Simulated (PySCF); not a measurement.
Ligand exchange on a metal centre used in film growth or etching (Zr OCH3-Br). Gas-phase values, no solvent. One relaxed conformer stands for each flexible species; it need not be the lowest.

The LUMO from two functionals at the same geometries (r2SCAN-D4/def2-SVP), both in PySCF: PBE-D3(BJ)/def2-TZVP and TPSSh-D3(BJ)/def2-TZVP. 

```csv
species,TPSSh-D3(BJ)/def2-TZVP (eV)
0 of 4 OCH3 replaced by Br ([Zr(OCH3)4]),-0.07
1 of 4 OCH3 replaced by Br ([Zr(OCH3)3(Br)]),-0.64
2 of 4 OCH3 replaced by Br ([Zr(OCH3)2(Br)2]),-1.77
3 of 4 OCH3 replaced by Br ([Zr(OCH3)(Br)3]),-2.52
```

Problem. What does PBE-D3(BJ)/def2-TZVP give for each?

Solution. 
- 0 of 4 OCH3 replaced by Br ([Zr(OCH3)4]): -0.53
- 1 of 4 OCH3 replaced by Br ([Zr(OCH3)3(Br)]): -1.09
- 2 of 4 OCH3 replaced by Br ([Zr(OCH3)2(Br)2]): -2.16
- 3 of 4 OCH3 replaced by Br ([Zr(OCH3)(Br)3]): -2.87
Over these rows, drawn at random from the members with no instability flagged (it was tested for open shells, ions and some series alone), PBE minus TPSSh-D3(BJ): mean -0.42 eV, from -0.46 eV to -0.35 eV.
